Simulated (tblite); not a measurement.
Calculated harmonic vibrations of the isolated species, GFN2-xTB (tblite), most abundant isotopes, no scaling. This tight-binding method is rough: wavenumbers can miss measured ones by several per cent, in bad cases by 10 to 20. Modes of hydrogen on silicon can be 10 to 20 % off. One conformer each. Thermal functions are those of the rigid rotor and harmonic oscillator, without mixing of conformers.

Question: Order these by their ideal-gas entropy at 500 K and 1 bar, highest first (cal/(mol K)).
A. `C[Si@H](C=O)OC(C)(C)C`
B. `CO[C@H](OC1CC1)[SiH2]C`
C. `CC(C)(C)C(=O)C[SiH2]O`
D. `CN([SiH2][C@@H](C)F)C`
E. `CN[SiH2]c1ncccn1`

Answer: A (143.7), B (141.2), C (137.5), E (124.7), D (122.6).

| SMILES | atoms | mass (u) | symmetry number | modes under 300 cm⁻¹ | ZPE (kcal/mol) | S translation (cal/(mol K)) | S rotation | S vibration | S | Cp |
| --- | --- | --- | --- | --- | --- | --- | --- | --- | --- | --- |
| C[Si@H](C=O)OC(C)(C)C | 23 | 146.08 | 1 | 11 | 117.7 | 43.4 | 31.3 | 68.9 | 143.7 | 69.0 |
| CO[C@H](OC1CC1)[SiH2]C | 23 | 146.08 | 1 | 10 | 116.3 | 43.4 | 31.6 | 66.2 | 141.2 | 68.8 |
| CC(C)(C)C(=O)C[SiH2]O | 23 | 146.08 | 1 | 10 | 117.7 | 43.4 | 31.2 | 62.8 | 137.5 | 69.2 |
| CN[SiH2]c1ncccn1 | 18 | 139.06 | 1 | 7 | 83.6 | 43.3 | 31.0 | 50.4 | 124.7 | 56.6 |
| C[C@@H](F)[SiH2]N(C)C | 19 | 121.07 | 1 | 9 | 96.9 | 42.9 | 30.0 | 49.7 | 122.6 | 55.7 |

Entropies and Cp are for 500 K and 1 bar.

Time and hardware: 5 timed runs behind this (GFN2-xTB harmonic vibrations; inputs of 18 to 23 atoms) took 0.73 to 1.9 s of wall time each (median 1.1 s), on one thread of various Arm Neoverse and Intel Xeon processors. The hosts were shared, so the times are rough.
